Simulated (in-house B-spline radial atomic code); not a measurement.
Successive ionisation energies of californium; each step leads to the configuration of the next row (after the last: [Ar] 3d10 4s1). Dirac energy differences include first-order Breit, QED and recoil terms. NIST's values go from ground level to ground level; the uncertainty of those that are theory runs from under 0.1 % in few-electron ions to several per cent in heavy many-electron ones. Computed with an all-electron radial atomic-structure program (B-spline basis): Dirac-Hartree-Fock, jj configuration that fills j = l - 1/2 first, finite nuclei.

A number in brackets counts the electrons of a j subshell.

| ion | configuration | ionisation energy (eV) | tabulated value (eV) | tabulated kind | computed minus tabulated (eV) | highest orbital | largest mean radius (bohr) |
| --- | --- | --- | --- | --- | --- | --- | --- |
| Cf60+ | [Kr] 4d3/2(2) | 3913.3 | 3915 | tabulated theory | -2 | 4d3/2 | 0.28805 |
| Cf61+ | [Kr] 4d3/2(1) | ? | ? | tabulated theory | ? | ? | ? |
| Cf62+ | [Ar] 3d10 4s2 4p6 | ? | ? | tabulated theory | ? | ? | ? |
| Cf63+ | [Ar] 3d10 4s2 4p1/2(2) 4p3/2(3) | 4409.8 | 4407 | tabulated theory | 3 | 4p3/2 | 0.28444 |
| Cf64+ | [Ar] 3d10 4s2 4p1/2(2) 4p3/2(2) | 4491.6 | 4494 | tabulated theory | -2 | 4p3/2 | 0.28336 |
| Cf65+ | [Ar] 3d10 4s2 4p1/2(2) 4p3/2(1) | 4573.8 | 4570 | tabulated theory | 4 | 4p3/2 | 0.28228 |
| Cf66+ | [Ar] 3d10 4s2 4p1/2(2) | 5097.7 | 5100 | tabulated theory | -2 | 4p1/2 | 0.26104 |
| Cf67+ | [Ar] 3d10 4s2 4p1/2(1) | 5192.5 | 5190 | tabulated theory | 2 | 4p1/2 | 0.26023 |
| Cf68+ | [Ar] 3d10 4s2 | 5431.6 | 5430 | tabulated theory | 2 | 4s1/2 | 0.25943 |

(1) Fill in the row of Cf61+.

(2) Fill in the row of Cf62+.

## Answers

(1) ionisation energy (eV): 3997.6; tabulated value (eV): 3998; computed minus tabulated (eV): 0; highest orbital: 4d3/2; largest mean radius (bohr): 0.28686.

(2) ionisation energy (eV): 4328.4; tabulated value (eV): 4329; computed minus tabulated (eV): -1; highest orbital: 4p3/2; largest mean radius (bohr): 0.28568.

Timing: 10 timed runs behind this needed 0.31 to 0.62 s of wall time each (median 0.46 s), on one thread (processor not recorded).
